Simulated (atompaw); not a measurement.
## Pseudopotential generation for protactinium (Pa): PAW (atompaw), LDA (PW92), scalar-relativistic.

Pa, PAW, made with atompaw 4.2.0.5 (LDA (PW92), scalar-relativistic). Core [Xe] 4f14 5d10, reference 5f2 6s2 6p6 6d0 7s0 7p0 (charge +3). Waves: 6s (bound): rc 2.05 bohr; 7s (bound, empty): rc 3.00 bohr; 6p (bound): rc 3.00 bohr; 7p (bound, empty): rc 2.55 bohr; 6d (bound, empty): rc 3.00 bohr; 6d channel at -1.1 Ry: rc 3.00 bohr; 5f (bound): rc 3.00 bohr; 5f channel at 1 Ry: rc 1.55 bohr. Local part: bessel scheme, radius 2.00 bohr. Core correction: smooth core density matched at 2.80 bohr. Augmentation charge: sinc compensation charge, radius 2.65 bohr; PAW radius 3.00 bohr; waves and projectors: custom polynom vanderbiltortho.

All-electron outer shells of the reference configuration (LDA (PW92), scalar-relativistic, ld1.x):

```json
{"shell": "5p", "level (eV)": "-219.27", "outermost node (bohr)": "0.41", "outermost maximum (bohr)": "0.71"}
{"shell": "5d", "level (eV)": "-115.53", "outermost node (bohr)": "0.43", "outermost maximum (bohr)": "0.82"}
{"shell": "6s", "level (eV)": "-68.21", "outermost node (bohr)": "0.80", "outermost maximum (bohr)": "1.39"}
{"shell": "6p", "level (eV)": "-44.48", "outermost node (bohr)": "0.91", "outermost maximum (bohr)": "1.65"}
{"shell": "5f", "level (eV)": "-24.51", "outermost node (bohr)": "0.45", "outermost maximum (bohr)": "1.11"}
{"shell": "6d", "level (eV)": "-22.09", "outermost node (bohr)": "1.10", "outermost maximum (bohr)": "2.26"}
{"shell": "7s", "level (eV)": "-21.52", "outermost node (bohr)": "1.75", "outermost maximum (bohr)": "3.09"}
{"shell": "7p", "level (eV)": "-15.61", "outermost node (bohr)": "2.13", "outermost maximum (bohr)": "3.82"}
```

Calculated quality:

- Cutoffs needed: 15 Ry and 21 Ry (the cutoffs (Ry, on a coarse ladder) from which the occupation-weighted sum of valence levels, in a spherical-Bessel basis at the reference potential, stays within 10 and 1 mRy of its value at 400 Ry)
- Ghost test: no extra level below or beside the all-electron valence levels (s, p, d, f tested) (spherical-Bessel basis up to 400 Ry, 20 bohr box)
- Lowest eigenvalue of the overlap operator: 0.58 (s channel)
- Overlap eigenvalues printed by atompaw (projector basis): 0.144, 0.384, 0.951, 3.94, 11.5, 12.6, 263, 378
- Share of each valence orbital outside the PAW sphere: 6s 1 %, 7s 62 %, 6p 4 %, 7p 83 %, 6d 28 %, 5f 3 %

Generation and tests took about 16 s on one core of a shared server CPU.
